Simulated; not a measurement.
Og, 118 electrons, occupied as [Rn] 5f14 6d10 7s2 7p6 (a chosen configuration; the ground configuration is not known). Calculated with a radial shooting solver on a logarithmic mesh with Libxc functionals: Dirac Kohn-Sham, LDA (Slater exchange, Perdew-Zunger correlation), spin-unpolarised, spherical densities, finite nucleus; Fermi nuclear charge, rms radius 6.14 fm (estimated from 0.836 A^(1/3) + 0.57 fm).

Unscreened Slater integrals over Kohn-Sham orbitals (eV). Large and small components are both included.

integral           value
F0(7p3/2,7p3/2)   8.2872
F2(7p3/2,7p3/2)   4.4571
F0(7p3/2,7p1/2)   9.4911
G2(7p3/2,7p1/2)   3.8948
F0(7p3/2,7s1/2)   9.8353
G1(7p3/2,7s1/2)   3.8106
F0(7p3/2,6d5/2)   10.279
F2(7p3/2,6d5/2)   3.2815
G1(7p3/2,6d5/2)   1.1402
G3(7p3/2,6d5/2)  0.98222
F0(7p1/2,7p1/2)   11.747
F0(7p1/2,7s1/2)   12.534
G1(7p1/2,7s1/2)   8.5063
F0(7p1/2,6d5/2)   13.689
G3(7p1/2,6d5/2)   3.2057
F0(7s1/2,7s1/2)   13.544
F0(7s1/2,6d5/2)   15.165
G2(7s1/2,6d5/2)   5.2779
F0(6d5/2,6d5/2)   18.242
F2(6d5/2,6d5/2)   9.8363
F4(6d5/2,6d5/2)   6.6927

Time and hardware: the run behind this took 0.22 s (wall time) on one thread (processor not recorded).
